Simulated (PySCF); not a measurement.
H₄OSSiZn, SMILES [SH][Zn][O][SiH3]. Atoms are numbered in the order given.

```xyz
8

Zn    -0.2653     0.3502     0.1877
S     -1.8003     1.0353     1.5547
H     -0.9028     1.1506     2.5768
O      0.9922    -0.1013    -0.9915
Si     1.7062    -1.5308    -1.4517
H      0.7032    -2.5220    -1.9979
H      2.4189    -2.2085    -0.3026
H      2.7194    -1.2493    -2.5282
```

Geometry optimised at PBE-D3(BJ)/def2-SVP. One conformer was computed; it need not be the lowest.

Method: B3LYP/def2-TZVP (PySCF).

Atomic charges (e):

```
atom  meta-Löwdin  Löwdin    IAO
----  -----------  ------  -----
Zn1          1.21    0.17   1.32
S2          -0.61    0.04  -0.67
H3           0.10    0.07   0.09
O4          -1.05   -0.24  -1.12
Si5          0.75    0.14   0.88
H6          -0.14   -0.06  -0.17
H7          -0.14   -0.06  -0.18
H8          -0.12   -0.05  -0.16
```
